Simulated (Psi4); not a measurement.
F2S, triplet, at a GFN2-xTB geometry (a higher spin typed on purpose: for a closed-shell molecule this is an excited state). Base run: PBE0/aug-cc-pVTZ (Psi4 1.11).

Here is a job for Psi4.
```
memory 2 GB

molecule {
0 3
F    -1.06282617   -0.59373096   -0.00094504
S    -0.09238123    0.70770983   -0.00877839
F     1.22705948   -0.66441984    0.01655107
}

set {
  basis aug-cc-pvtz
  reference uks
}

energy('pbe0')
print_variables()
```

The base run was repeated with changes; each row names its change, and settings that it needs were set with it.

```
change                                                   ΔE vs base (mEh)  basis functions  orbitals kept  dipole (D)  SCF cycles
-------------------------------------------------------  ----------------  ---------------  -------------  ----------  ----------
base                                                                0.000              142            142        2.83          10
s_orthogonalization = symmetric                                     0.000              142            142        2.83          10
s_tolerance = 1e-5 (with s_orthogonalization canonical)             0.000              142            142        2.83          10
s_tolerance = 1e-3 (with s_orthogonalization canonical)             0.515              142            141        2.83          10
puream = off                                                       -3.617              169            169        2.82          10
s_tolerance = 1e-6 (with s_orthogonalization canonical)             0.000              142            142        2.83          10
s_orthogonalization = partialcholesky                               0.000              142            142        2.83          10
s_tolerance = 1e-2 (with s_orthogonalization canonical)            74.548              142            137        2.81          10
s_tolerance = 1e-4 (with s_orthogonalization canonical)             0.000              142            142        2.83          10
```

Open shells are given as the SCF converged; they aren't shown to be the lowest states, and a large step between rows can be another state.
